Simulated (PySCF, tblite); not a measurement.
Isomers of C5H7O2S (doublet state), one GFN2-xTB conformer each. Single-point energies are computed at B3LYP/pcH-1 (PySCF, gas phase, no added dispersion term), electronic only. GFN2-xTB treats the open shell by occupation alone, and not every SCF solution was tested for stability.

Problem. Rank them by B3LYP/pcH-1 energy, lowest first (kJ/mol).
A. `[CH3:1][C@H:2]1[CH:3]=[CH:4][CH:5][S:6]1(=[O:7])=[O:8]` (doublet state) with C1–C2–C3–C4 135°, C3–C4–C5–S6 -6°, C4–C5–S6–O7 127°, C1–C2–S6–C5 -138°
B. `[C]1=C[C@@H](S(=O)(C1)=O)C` [radical]
C. `CC1=CS(=O)(=O)C[CH]1` [radical]

Solution. C (0.0), A (6.2), B (109.5).

Neighbours under 21 kJ/mol apart (CC1=CS(=O)(=O)C[CH]1 and C[C@H]1C=C[CH]S1(=O)=O) can change places with a better method, another conformer or zero-point energy. GFN2-xTB itself gives, in the same order: 0.0, 6.2, 82.5. Both levels put the same isomer lowest; measured from each level's own lowest isomer, the values differ by up to 27.0 kJ/mol (C[C@H]1C=[C]CS1(=O)=O: 82.5 against 109.5).

Problem. What happens when harmonic zero-point energies from GFN2-xTB frequencies are added?

Solution. 
```tsv
SMILES	ZPE (kJ/mol)	electronic (kJ/mol)	with ZPE (kJ/mol)
CC1=CS(=O)(=O)C[CH]1	285.8	0.0	0.0
C[C@H]1C=C[CH]S1(=O)=O	287.3	6.2	7.8
C[C@H]1C=[C]CS1(=O)=O	287.3	109.5	111.1
```

The zero-point energies span 1.5 kJ/mol. The order is unchanged.

Problem. As an exercise, what shares would exp(−E/RT) give at 298.15 K from these electronic energies alone (no entropy, no degeneracies)?

Solution. RT = 2.479 kJ/mol: CC1=CS(=O)(=O)C[CH]1 92.5 %, C[C@H]1C=C[CH]S1(=O)=O 7.5 %, C[C@H]1C=[C]CS1(=O)=O under 0.1 %.

Wall-clock times with 15 atoms in the input: PySCF (3 runs), 1.7 to 2.1 min each. They ran on one thread of various Arm Neoverse and Intel Xeon processors. The times give a sense of scale. The hosts were shared with other jobs.
